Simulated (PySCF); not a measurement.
SnAt and its ions

UHF-MP2; basis Sn def2-SVP with ECP28, At def2-SVP with ECP60; scalar-relativistic core potentials; PySCF 2.14. Neutral (UHF): doublet (π ↑), Re = 2.837 Å, ωe = 171 cm⁻¹, De = 2.48 eV.

SnAt⁺ (RHF): singlet (closed shell), Re = 2.701 Å, ωe = 214 cm⁻¹. The energies at the minima are -474.92474 hartree for SnAt and -474.68448 for SnAt⁺.

(1) Work out the adiabatic ionisation energy, without and with harmonic zero-point energies (1 hartree = 27.2114 eV, 1 eV = 8065.5 cm⁻¹), and the change of the bond length.

Correlated steps freeze 8 core orbitals. Correlated levels converge slowly with the basis: in double zeta they bind strong bonds too weakly, by up to about 1 eV, and carry superposition errors of some tenths. These are scalar-relativistic numbers at best; spin–orbit coupling would shift them, the dissociation energy most. States were picked by a PBE0 search and need not be the measured ground states.

Neutral and ion stand on different kinds of reference determinant, which adds to the error of the difference.

Answers

(1) At MP2: 0.24026 hartree = 6.538 eV between the minima; the zero-point term (214.0 − 171.0)/2 cm⁻¹ = +0.003 eV makes it 6.540 eV. Re changes by -13.6 pm against the neutral. The electron leaves a π orbital, and the shorter bond of the ion fits an antibonding orbital, or a change in how ionic the bond is.
